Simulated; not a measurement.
Reactions of C₄H₅F (`C=C=C(C)F`).

Program: an electronic-structure code. Geometries: PBE0-D4/def2-TZVP. ΔE: electronic, gas phase. CBS: MP2 limit from def2 TZ/QZ plus the TZ coupled-cluster correction, frozen cores. This one scheme is used for every species. For Ge outer-core shells are correlated without core-valence functions, which leaves a few kJ/mol of doubt a bond. Scalar relativity is left out up to krypton. One conformer a species, not always the lowest.

(1) Order these by ΔE at CCSD(T)/CBS, lowest first. (An estimate is asked.)
A. `C=C=C(C)F` + H₂ → `C=C=CC` + H–F
B. `C=C=C(C)F` + HCl → `C=C=C(F)Cl` + CH₄
C. `C=C=C(C)F` + `O[SiH](F)[O][GeH3]` → `CO[SiH](F)[O][GeH3]` + `C=C=CF`
D. `C=C=C(C)F` + `CC[NH][AlH2]` → `CC[N](C)[AlH2]` + `C=C=CF`

Largest T1 diagnostic: 0.013, for `C=C=CF`.

## Answers

(1) A (-25.5 kcal/mol), B (+10.7 kcal/mol), D (+13.8 kcal/mol), C (+19.2 kcal/mol).

Wall times of runs on species here: PBE0-D4/def2-TZVP vibrational analysis (12 runs), 0.15 s to 3.7 min each. They ran on 2 to 4 threads of various Arm Neoverse and Intel Xeon processors (where recorded), plus one NVIDIA H100 GPU for one of the runs. Some shared hosts and GPUs; development build.
